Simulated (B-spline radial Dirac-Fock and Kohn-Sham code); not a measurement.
## X-ray scattering factor of Ag⁺

System: silver as Ag⁺, configuration [Kr] 4d10, inside a Watson sphere of charge -1 and radius 1.6 Å (a model of the Madelung potential; inside it an electron's potential energy is raised by 9.0 eV).

Input file task.json (cfg lists n, l and occupation; rrms is the nuclear radius in fm):

```json
{"items": [{
  "Z": 47,
  "q": 1,
  "cfg": [[1, 0, 2], [2, 0, 2], [2, 1, 6], [3, 0, 2], [3, 1, 6], [3, 2, 10], [4, 0, 2], [4, 1, 6], [4, 2, 10]],
  "A": 107,
  "rrms": 4.5454,
  "watson": [-1, 1.6],
  "do": ["scatter"],
  "s": [0.0, 0.05, 0.1, 0.15, 0.2, 0.25, 0.3, 0.35, 0.4, 0.45, 0.5, 0.6, 0.7, 0.8, 0.9, 1.0, 1.1, 1.2, 1.4, 1.6, 1.8, 2.0, 2.5, 3.0, 3.5, 4.0, 5.0, 6.0],
  "pz": [0, 0.1, 0.2, 0.3, 0.4, 0.5, 0.6, 0.8, 1.0, 1.2, 1.4, 1.6, 1.8, 2.0, 2.5, 3.0, 4.0, 5.0, 7.0, 10.0, 15.0, 20.0, 30.0, 40.0, 60.0, 100.0],
  "hv_scatter": [1000, 2000, 5000, 8047.8, 17479.3, 20000, 30000, 1000000]
}]}
```

Run with: `python xray_run.py task.json out`

Model: configuration-average Dirac-Fock orbitals. Program: a radial finite-basis atomic code. f₀ is the Fourier transform of the spherical electron density, S the Waller-Hartree incoherent function, and s = sin θ/λ. The electron scattering factor follows from the Mott-Bethe formula f_e = 0.023934 Å⁻¹·(Z − f₀)/s².

| s (Å⁻¹) | f₀ | S | f_e (Å) |
| --- | --- | --- | --- |
| 0 | 46.000 | 0.000 | – |
| 0.05 | 45.373 | 0.720 | 15.578 |
| 0.1 | 43.632 | 2.536 | 8.061 |
| 0.15 | 41.121 | 4.763 | 6.254 |
| 0.2 | 38.229 | 6.917 | 5.248 |
| 0.25 | 35.276 | 8.855 | 4.490 |
| 0.3 | 32.472 | 10.625 | 3.863 |
| 0.35 | 29.935 | 12.300 | 3.334 |
| 0.4 | 27.710 | 13.920 | 2.886 |
| 0.45 | 25.795 | 15.489 | 2.506 |
| 0.5 | 24.165 | 16.995 | 2.186 |
| 0.6 | 21.594 | 19.752 | 1.689 |
| 0.7 | 19.656 | 22.099 | 1.336 |
| 0.8 | 18.069 | 24.044 | 1.082 |
| 0.9 | 16.654 | 25.665 | 0.897 |
| 1 | 15.320 | 27.056 | 0.758 |
| 1.1 | 14.038 | 28.289 | 0.652 |
| 1.2 | 12.815 | 29.410 | 0.568 |
| 1.4 | 10.622 | 31.397 | 0.444 |
| 1.6 | 8.867 | 33.104 | 0.357 |
| 1.8 | 7.568 | 34.570 | 0.291 |
| 2 | 6.651 | 35.826 | 0.241 |
| 2.5 | 5.352 | 38.258 | 0.159 |
| 3 | 4.566 | 39.992 | 0.113 |
| 3.5 | 3.861 | 41.272 | 0.084 |
| 4 | 3.207 | 42.224 | 0.066 |
| 5 | 2.205 | 43.449 | 0.043 |
| 6 | 1.634 | 44.140 | 0.030 |

f₀ starts at the number of electrons, 46, and has fallen to half at s ≈ 0.55 Å⁻¹. The sum of ⟨r²⟩ over the electrons is 34.74 bohr². For an ion f_e diverges as s goes to zero, because of the net charge.

Values without a named source are computed, but for edge energies of neutral atoms, which are taken from tables.
